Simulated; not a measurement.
Reactions of CH6BNO2, SMILES `COB(N)O`.

Calculated with an electronic-structure code (gas phase, PBE0-D4/def2-TZVP geometries, no zero-point term in ΔE). CBS: MP2 limit from def2 TZ/QZ plus the TZ coupled-cluster correction, frozen cores. This one scheme is used for every species. Elements past krypton have def2 core potentials. For Cd, Ga, Ge, In, Te outer-core shells are correlated without core-valence functions, which leaves a few kJ/mol of doubt a bond. Scalar relativity is left out up to krypton. One conformer a species, not always the lowest.

Question: Order these by ΔE at CCSD(T)/CBS, lowest first. (Best estimate.)
A. `COB(N)O` + `[CH3][GeH2][B](O)O` → `COB(C)O` + `[NH2][GeH2][B](O)O`
B. `COB(N)O` + `OBCl` → `NB(O)O` + `COBCl`
C. `COB(N)O` + `S[SiH]1BN1` → `COB(O)S` + `N[SiH]1BN1`
D. `COB(N)O` + `[CH3][In]([F])[TeH]` → `NB(O)[TeH]` + `C[O][In]([CH3])[F]`
E. `COB(N)O` + `[SiH3][O][Cd][Cl]` → `COB(O)Cl` + `[NH2][Cd][O][SiH3]`
F. `COB(N)O` + `[OH][Ga]([F])[CH2][SiH3]` → `COB(N)[SiH3]` + `O[CH2][Ga]([OH])[F]`
G. `COB(N)O` + `N[Si](N)(N)Cl` → `COB(N)N` + `N[Si](N)(O)Cl`
H. `COB(N)O` + `COC(O)(F)F` → `COB(O)O` + `COC(N)(F)F`

Answer: H (-0.34 eV), G (-0.16 eV), B (+0.03 eV), C (+0.36 eV), A (+0.73 eV), E (+1.37 eV), D (+1.87 eV), F (+2.71 eV).

Largest T1 diagnostic: 0.016, for `C[O][In]([CH3])[F]`.

Wall times of runs on species here (5 to 13 atoms): PBE0-D4/def2-TZVP relaxation (25 runs), 8.5 to 94 s each on 2 to 4 threads, plus one NVIDIA H100 GPU for 2 of the runs; PBE0-D4/def2-TZVP vibrational analysis (19 runs), 42 s to 3.3 min each on 2 to 4 threads. They ran on various AMD EPYC, Arm Neoverse and Intel Xeon processors (where recorded). Some hosts and some GPUs were shared, and the program was a development build.
